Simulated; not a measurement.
Input (X2C-CCSD(T)/cc-pVTZ-DK):

Input:
```yaml
crystal:
  periodic: [false, false, false]
  atoms:
    - {symbol: C, position_ang: [-1.58722249, -0.80952914, -0.38908962]}
    - {symbol: C, position_ang: [-0.48787175, 0.05899575, 0.21979378]}
    - {symbol: C, position_ang: [-0.42384481, 1.43919865, -0.42801241]}
    - {symbol: C, position_ang: [0.86316285, -0.65570489, 0.11768014]}
    - {symbol: O, position_ang: [1.92475347, -0.02209898, 0.68583766]}
    - {symbol: H, position_ang: [-2.56300861, -0.33247512, -0.28641935]}
    - {symbol: H, position_ang: [-1.64188098, -1.78829026, 0.09315440]}
    - {symbol: H, position_ang: [-1.40967196, -0.97163039, -1.45621544]}
    - {symbol: H, position_ang: [-0.69486554, 0.18551367, 1.28812278]}
    - {symbol: H, position_ang: [-0.25903882, 1.35279358, -1.50626041]}
    - {symbol: H, position_ang: [0.39196110, 2.02755006, -0.00737432]}
    - {symbol: H, position_ang: [-1.35544788, 1.98720571, -0.27682986]}
    - {symbol: H, position_ang: [0.80810495, -1.69410506, 0.49404897]}
    - {symbol: H, position_ang: [1.14047726, -0.78753250, -0.95115926]}
basis:
  gaussian:
    orbitals: cc-pVTZ-DK
magnetization: {spin_polarized: true, initial_magnetization: 1}
correlation: {method: ccsd_t, electrons: outside_noble_gas}
```

Output:

```
Functional definition: HF
integrals: 3.53 GiB planned
1559 factors; integrals over basis functions are off by at most 1.2e-3 eV
1.30 GiB of device memory are held for the factors and their scratch space
mean field: 1.40 GiB planned
mean field evaluation 1: about -6299.5307 eV, gradient 2.9e1 eV
mean field evaluation 2: about -6299.5311 eV, gradient 2.9e1 eV
mean field evaluation 4: about -6305.0936 eV, gradient 4.9e0 eV
mean field evaluation 8: about -6305.5614 eV, gradient 1.2e-1 eV
mean field evaluation 16: about -6299.5295 eV, gradient 2.9e1 eV
mean field evaluation 32: about -6305.5612 eV, gradient 1.5e-2 eV
mean field evaluation 64: about -6305.4217 eV, gradient 1.8e0 eV
mean field evaluation 96: about -6299.0147 eV, gradient 9.1e0 eV
mean field -6305.56145544 eV, -231.7251094242 hartree, gradient 4.0e-6 eV, S^2 0.759800; 6 other end points of the search recorded, 0 dependent functions left out
determinant -6305.56145544 eV, -231.7251094242 hartree, with singles and doubles -6331.75329709 eV, -232.6876418515 hartree
determinant -6305.40356047 eV, -231.7193068911 hartree, with singles and doubles -6331.56822700 eV, -232.6808406510 hartree
determinant -6305.56145544 eV, -231.7251094242 hartree, with singles and doubles -6331.44286521 eV, -232.6762336905 hartree
determinant -6305.40356047 eV, -231.7193068911 hartree, with singles and doubles -6331.25613807 eV, -232.6693715947 hartree
5 core orbitals not correlated
reference -6305.56145544 eV, -231.7251094242 hartree; 16, 15 occupied and 255, 256 virtual orbitals, 1559 factors
second order -24.30289368 eV of doubles, -0.00000000 eV of singles
coupled cluster: 30.21 GiB planned
cycle   1  -25.88141141 eV  change   -1.6e-6 eV  update   3.3e-6
perturbative correction -0.97543077 eV, -0.0358464197 hartree
Total energy: -6332.41829762 eV, -232.7120801701 hartree
Relativity: scalar
```

It need not be the lowest isomer of its formula.
